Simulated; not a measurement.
Results of a calculation; reference values are marked as such.
Ne IV, configuration [He] 2s2 2p(up 2, down 1) (spins set by hand, not the high-spin state).

Level of theory: scalar-relativistic Kohn-Sham, r2SCAN, spin-polarised, spherical densities, finite nucleus; meta-GGA in the generalised Kohn-Sham scheme; Fermi nuclear charge, rms radius 3.0055 fm (a radial shooting solver on a logarithmic mesh with Libxc functionals).

Energy parts (hartree):
| part | energy |
|---|---|
| total | -124.15312 |
| kinetic | 124.22426 |
| electron-nucleus | -281.36765 |
| Hartree | 43.36333 |
| exchange-correlation | -10.37306 |

Orbitals (lengths in bohr, moments of r in powers of bohr; r(max) is where P^2 peaks):
[
 {"orbital": "1s up", "occ.": "1", "eigenvalue (hartree)": "-33.91039", "r(max)": "0.1026", "<r^4>": "0.002943"},
 {"orbital": "1s down", "occ.": "1", "eigenvalue (hartree)": "-33.85238", "r(max)": "0.1026", "<r^4>": "0.002909"},
 {"orbital": "2s up", "occ.": "1", "eigenvalue (hartree)": "-3.92926", "r(max)": "0.6431", "<r^4>": "0.9795"},
 {"orbital": "2s down", "occ.": "1", "eigenvalue (hartree)": "-3.80411", "r(max)": "0.6477", "<r^4>": "1.031"},
 {"orbital": "2p up", "occ.": "2", "eigenvalue (hartree)": "-3.04013", "r(max)": "0.5601", "<r^4>": "1.014"},
 {"orbital": "2p down", "occ.": "1", "eigenvalue (hartree)": "-2.89741", "r(max)": "0.5681", "<r^4>": "1.106"}
]

The highest occupied level is 2p down at -78.843 eV. Spin moment in Bohr magnetons: 1. The electron density at the nucleus is 656.7 e/bohr^3 (large components only). Summed over all electrons, <r^2> = 3.683 bohr^2, which gives a Langevin (diamagnetic) susceptibility term of -2.92 x 10^-6 cm^3/mol. The spin density at the nucleus is -0.0192 e/bohr^3 (1s -0.7895, 2s 0.7703). The density falls to 0.001 e/bohr^3 at r = 2.16 bohr.

Cost: the run behind this took 5.1 s of wall time on one thread (processor not recorded).
